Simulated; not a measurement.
Reactions of ClGeH$_{7}$Si$_{2}$ (`[SiH3][GeH2][SiH2]Cl`).

Program: an electronic-structure code. Geometries: PBE0-D4/def2-TZVP. ΔE: electronic, gas phase. CBS: MP2 limit from def2 TZ/QZ plus the TZ coupled-cluster correction, frozen cores. This one scheme is used for every species. DFT in def2-TZVPP. For Ge outer-core shells are correlated without core-valence functions, which leaves a few kJ/mol of doubt a bond. Scalar relativity is left out up to krypton. One conformer a species, not always the lowest.

| reaction | PBE-D4 (kJ/mol) | CCSD/CBS(def2) (kJ/mol) |
| --- | --- | --- |
| `[SiH3][GeH2][SiH2]Cl` + H–F → `[F][GeH2][SiH2]Cl` + SiH₄ | -12 | -18 |
| `[SiH3][GeH2][SiH2]Cl` + trisilane → `[SiH3][SiH2][SiH2][SiH2][GeH2][SiH3]` + HCl | 56 | 76 |
| `[SiH3][GeH2][SiH2]Cl` + CH₃NH₂ → `C[NH][GeH2][SiH3]` + `[SiH3]Cl` | 38 | 27 |
| `[SiH3][GeH2][SiH2]Cl` + `C[NH][GeH2][Cl]` → `C[N]([SiH2]Cl)[GeH2][Cl]` + `[SiH3][GeH3]` | -34 | -49 |
| `[SiH3][GeH2][SiH2]Cl` → `[SiH3][GeH3]` + `[SiH]Cl` | 218 | 214 |

Problem. Give the CCSD(T)/CBS values in the same order. (An estimate is asked.)

Solution. The calculation gave: -15, 70, 28, -49, 217 kJ/mol.

Largest T1 diagnostic: 0.013, for `[SiH3][SiH2][SiH2][SiH2][GeH2][SiH3]`.

Wall times of runs on species here: PBE0-D4/def2-TZVP vibrational analysis (11 runs), 1.2 s to 3.2 min each. They ran on 2 to 4 threads of various Arm Neoverse and Intel Xeon processors (where recorded). Some shared hosts; development build.
